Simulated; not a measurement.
The same isomerisation along the group C, Si, Ge.

Computed with an electronic-structure code on PBE0-D4/def2-TZVP structures; ΔE is electronic, products minus reactants. CCSD(T)/CBS is the MP2 limit (def2-TZVPP, def2-QZVPP) plus CCSD(T) − MP2 in def2-TZVPP, frozen cores. For Ge outer-core shells are correlated without core-valence functions, which leaves a few kJ/mol of doubt a bond. Scalar relativity is left out up to krypton. One conformer a species, not always the lowest. Close contacts that the SMILES don't draw, and that count in the energies: O···B 1.68 Å in `BCO`.

Q: Order these by ΔE at CCSD(T)/CBS, lowest first. (An estimate is asked.)
A. `BCO` → `CBO`
B. `[BH2][GeH2][OH]` → `O[BH][GeH3]`
C. `B[SiH2]O` → `OB[SiH3]`

A: A (-2.60 eV), B (-1.29 eV), C (-0.64 eV).

Largest T1 diagnostic: 0.014, for `OB[SiH3]`.

Wall times of runs on species here: PBE0-D4/def2-TZVP vibrational analysis (6 runs), 39 to 89 s each. They ran on 2 threads of various Arm Neoverse and Intel Xeon processors (where recorded). Some shared hosts; development build.
